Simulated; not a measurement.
Problem. Charge is removed step by step from the 1s level of the thorium ion Th2+, starting from [Rn] 5f1 6d1. All-electron calculation, scalar-relativistic Kohn-Sham, PBEsol, spin-unpolarised, spherical densities, point nucleus. Program: a radial shooting solver on a logarithmic mesh with Libxc functionals. At the starting occupation the eigenvalue is -110037 eV. Estimate the energy to remove one whole electron from this level, the eigenvalue at the end, and how far E(n) bends from a straight line.

Solution. Delta-SCF 110642 eV; final eigenvalue -111521 eV; the deviation from the straight line is -185.899 eV at 0.5 electron removed, the largest on the grid computed. Slater's transition state (half an electron removed) gives 110785 eV. Integrating minus the eigenvalue over the occupation (Janak's theorem) gives 110783 eV. In this scalar-relativistic scheme the density is built from large components alone, so the theorem holds only approximately. The mean slope of the eigenvalue, de/dn, is 1480 eV per electron.

Run times: 11 timed runs behind this needed 0.19 to 0.21 s of wall time each (median 0.2 s), on one thread (processor not recorded).
